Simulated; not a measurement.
Ca3+, configuration [Ne] 3s2 3p5. Calculated with a radial shooting solver on a logarithmic mesh with Libxc functionals: non-relativistic Kohn-Sham, LDA (Slater exchange, VWN5 correlation), spin-polarised, spherical densities, point nucleus; open shells are filled with parallel spins first.

Unscreened Slater integrals over Kohn-Sham orbitals (eV). They are taken over the spin-up orbitals. Empty in this configuration: 3d.

\begin{tabular}{lr}
integral & value \\ \hline
F0(3p,3p) & 20.390 \\
F2(3p,3p) & 10.298 \\
F0(3p,3s) & 21.008 \\
G1(3p,3s) & 14.006 \\
F0(3p,2p) & 27.659 \\
F2(3p,2p) & 5.3332 \\
G0(3p,2p) & 2.1329 \\
G2(3p,2p) & 2.1922 \\
F0(3p,3d) & 18.720 \\
F2(3p,3d) & 9.0639 \\
G1(3p,3d) & 11.323 \\
G3(3p,3d) & 6.8861 \\
F0(3s,3s) & 21.694 \\
F0(3s,2p) & 28.817 \\
G1(3s,2p) & 2.3597 \\
F0(3s,3d) & 19.238 \\
G2(3s,3d) & 8.6488 \\
F0(2p,2p) & 75.739 \\
F2(2p,2p) & 35.398 \\
F0(2p,3d) & 23.794 \\
F2(2p,3d) & 4.0669 \\
G1(2p,3d) & 2.7692 \\
G3(2p,3d) & 1.5648 \\
F0(3d,3d) & 17.416 \\
F2(3d,3d) & 8.3431 \\
F4(3d,3d) & 5.2512 \\
\end{tabular}

Derived for the open shells (J is the average intra-shell exchange parameter used in DFT+U). 3p: J = F2/5 = 2.060 eV.

Run time: the calculation behind this took 0.07 s (wall time) on one thread (processor not recorded).
